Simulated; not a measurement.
The numbers below are computed, except where a source is named.
La II, configuration [Xe] 6s2 (not the ground configuration). Level of theory: scalar-relativistic Kohn-Sham, exchange-only B88, spin-polarised, spherical densities, point nucleus (a radial shooting solver on a logarithmic mesh with Libxc functionals).

Local quantities along the radius. ELF = 1/(1 + alpha^2) is the electron localisation function; alpha = (tau - tau_W)/tau_unif compares the Pauli kinetic energy density with that of the uniform gas (summed over spins). tau is taken from the large components.

```
   r/bohr * ELF (the largest magnitude, 1, reaches the edge; | marks zero)
 0.001028 |                                                      *
 0.001393 |                                                      *
 0.001888 |                                                      *
 0.002559 |                                                      *
 0.003468 |                                                      *
   0.0047 |                                                      *
 0.006369 |                                                      *
 0.008632 |                                                      *
   0.0117 |                                                     *
  0.01586 |                                                   *
  0.02149 |                                          *
  0.02912 |                       *
  0.03947 |                 *
  0.05349 |                             *
  0.07249 |                                        *
  0.09825 |                                  *
   0.1321 |                  *
    0.179 |                          *
   0.2426 |                                         *
   0.3288 |                            *
   0.4456 |           *
   0.6039 |                                       *
   0.8185 |                                   *
    1.109 |              *
    1.503 |                                 *
    2.038 |                                   *
    2.761 |         *
    3.742 |                        *
    5.072 |                                                     *
    6.874 |                                                      *
    9.316 |                                                      *
```

On this mesh the ELF has minima near r = 0.039, 0.13, 0.45, 1.1, 2.8 bohr, which separate the shells, and maxima near 0.0010 (1.00), 0.072 (0.74), 0.24 (0.76), 0.70 (0.76), 1.8 (0.74).

Time and hardware: the calculation behind this took 0.33 s of wall time on one thread (processor not recorded).
